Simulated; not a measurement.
`BN[SiH](C)C` + H₂ → `BN[SiH2]C` + CH₄ at 400 K and 1 bar (hydrogenolysis of the Si–C bond).

Computed with an electronic-structure code on PBE0-D4/def2-TZVP structures; ΔE is electronic, products minus reactants. CBS: MP2 limit from def2 TZ/QZ plus the TZ coupled-cluster correction, frozen cores. This one scheme is used for every species. Each species was taken in one conformer, which may not be the lowest.

```
      species  CCSD(T)/CBS energy (Eh)  H − E (kJ/mol)  S (J/(mol·K))
`BN[SiH](C)C`               -450.78732           357.8          409.5
           H₂                 -1.17544            38.0          139.0
  `BN[SiH2]C`               -411.50828           274.7          367.0
          CH₄                -40.46206           131.3          197.2
```

H − E and S are ideal-gas, rigid-rotor, harmonic terms from PBE0-D4/def2-TZVP, for one conformer and one mirror image of each species. For small species the MP2-based limit differs from directly extrapolated CCSD(T) by up to some mEh (0.8 for H₂); such offsets cancel only in part. 1 Eh = 2625.50 kJ/mol, R = 8.31446 J/(mol·K).

Question: By hand: ΔE, ΔH, ΔS and ΔG.

Answer: ΔE = (-411.50828) + (-40.46206) − (-450.78732) − (-1.17544) = -0.00758 Eh = -19.9 kJ/mol. Δ(H − E) = 274.7 + 131.3 − 357.8 − 38.0 = 10.2, so ΔH = -9.7 kJ/mol. ΔS = 367.0 + 197.2 − 409.5 − 139.0 = 15.7 J/(mol·K). ΔG = -9.7 − 400 × (15.7)/1000 = -16.0 kJ/mol.

Question: By hand: the equilibrium constant, and the temperature at which ΔG would vanish if ΔH and ΔS stayed fixed.

Answer: log₁₀ K = −ΔG/(RT ln 10) = 2.1. ΔH and −TΔS have one sign here, so there is no such temperature.

TΔS isn't small against ΔH here. A doubt of 5 kJ/mol in ΔE shifts log₁₀ K by 0.7 here. Other conformers and mirror images would add mixing entropy, several J/(mol·K) or more a flexible species. Modes under 60 cm⁻¹, often nearly free rotors, make the harmonic entropy too high. These are equilibria of isolated gas molecules and say nothing of rates. Largest T1 diagnostic: 0.012 (customary marks: 0.02 for closed shells, 0.045 for open ones).

Wall-clock times of runs on species here (2 to 15 atoms): PBE0-D4/def2-TZVP relaxation (4 runs), 0.15 to 37 s each; PBE0-D4/def2-TZVP vibrational analysis (4 runs), 0.15 s to 3.8 min each. They ran on 2 to 4 threads of Arm Neoverse V2 (where recorded). Some hosts were shared, and the program was a development build.
